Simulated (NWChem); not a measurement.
```json
[
 {"": "A", "SMILES": "OC[SiH](F)F", "formula": "CH4F2OSi", "geometry optimised at": "PBE0/def2-SVP"},
 {"": "B", "SMILES": "OCC1CC1", "formula": "C4H8O", "geometry optimised at": "PBE-D3(BJ)/def2-SVP"},
 {"": "C", "SMILES": "C[C@H]1CCO1", "formula": "C4H8O", "geometry optimised at": "B3LYP/6-31G* (spherical d)"},
 {"": "D", "SMILES": "[OH][Sn][F]", "formula": "SnHOF, singlet", "geometry optimised at": "PBE0/def2-SVP"}
]
```

Rank by vertical ionisation energy (ΔSCF), lowest first, as NWChem gives it at BHandHLYP/def2-SVP; def2 core potentials past Kr. Flexible species stand in one conformer each, which need not be the lowest.

C (9.36 eV), B (9.84 eV), D (10.48 eV), A (11.59 eV)
